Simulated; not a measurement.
The numbers below are computed, except where a source is named.
Ga3+, configuration [Ar] 3d9.5 4s0.5 (fractional occupations, a model configuration). Code: a radial shooting solver on a logarithmic mesh with Libxc functionals. Model: scalar-relativistic Kohn-Sham, SCAN, spin-unpolarised, spherical densities, finite nucleus; meta-GGA in the generalised Kohn-Sham scheme; Fermi nuclear charge, rms radius 3.9973 fm.

Normalised radial functions P(r) = r R(r), r in bohr:

r	3d
0.002104	0.0000
0.00241	0.0000
0.002761	0.0000
0.003138	0.0000
0.003595	0.0000
0.004119	0.0000
0.004719	0.0000
0.005363	0.0001
0.006145	0.0001
0.00704	0.0001
0.008001	0.0002
0.009167	0.0003
0.0105	0.0004
0.01194	0.0006
0.01368	0.0009
0.01567	0.0013
0.01795	0.0019
0.0204	0.0027
0.02337	0.0039
0.02678	0.0057
0.03044	0.0080
0.03487	0.0115
0.03995	0.0165
0.0454	0.0229
0.05202	0.0322
0.0596	0.0452
0.06828	0.0626
0.0776	0.0843
0.08891	0.1145
0.1019	0.1536
0.1158	0.2001
0.1326	0.2607
0.152	0.3341
0.1727	0.4152
0.1979	0.5128
0.2267	0.6197
0.2597	0.7335
0.2952	0.8388
0.3382	0.9430
0.3875	1.0306
0.4404	1.0901
0.5045	1.1224
0.578	1.1182
0.657	1.0804
0.7527	1.0079
0.8623	0.9082
0.9879	0.7905
1.123	0.6718
1.286	0.5429
1.474	0.4198
1.675	0.3148
1.919	0.2193
2.199	0.1430
2.499	0.0890
2.863	0.0493
3.28	0.0246
3.758	0.0109
4.271	0.0045
4.893	0.0015
5.606	0.0004
6.372	0.0001
7.3	0.0000

3d: eigenvalue -57.230 eV, 0 radial nodes, <r> = 0.767 bohr, 90 % of the charge inside 1.30 bohr.

Empty levels of this run are not shown, since the potential may be unsettled where no density lies.

Time and hardware: the run behind this took 0.11 s (wall time) on one thread of AMD EPYC 7R43. The host was shared with other jobs, which can slow a run.
